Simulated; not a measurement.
The numbers below are computed, except where a source is named.
Effect of the nuclear size on the hassium ion Hs+, [Rn] 5f14 6d5 7s2. Code: a radial shooting solver on a logarithmic mesh with Libxc functionals. Model: Dirac Kohn-Sham, relativistic LDA (MacDonald-Vosko exchange, VWN5 correlation), spin-unpolarised, spherical densities, finite nucleus; open shells are shared between the two j in proportion to 2j + 1; Fermi nuclear charge, rms radius 5.97 fm. The rms radius is varied about that value; shifts are against it.

rms radius (fm)  total energy shift (eV)  density at nucleus (e/bohr^3)  1s1/2 shift (meV)  2s1/2 shift (meV)  6s1/2 shift (meV)  6p1/2 shift (meV)  7s1/2 shift (meV)  6d5/2 shift (meV)  7p1/2 (empty) shift (meV)
5.2387                              -399                      2.684e+07            -144000             -29200               -127              -9.83              -13.9               6.29                       1.14
5.531                               -240                      2.564e+07             -86700             -17600              -76.6              -5.92              -8.37               3.78                      0.683
5.9666                                 0                      2.406e+07              0.000              0.000              0.000              0.000              0.000              0.000                      0.000
6.3962                               240                      2.269e+07              86600              17500               76.3               5.95               8.34              -3.78                     -0.677
6.9272                               540                      2.122e+07             195000              39400                172               13.5               18.8              -8.50                      -1.52

Slopes of the eigenvalues against <r^2> in GHz/fm^2, as finite differences over the two radii next to the reference (eigenvalue slopes, not the field-shift constants of lines): 1s1/2 4060000, 2s1/2 822000, 6s1/2 3580, 6p1/2 278, 7s1/2 392, 6d5/2 -177, 7p1/2 (empty) -31.9.

Time and hardware: 5 timed runs behind this needed 0.24 s of wall time each, on one thread (processor not recorded).
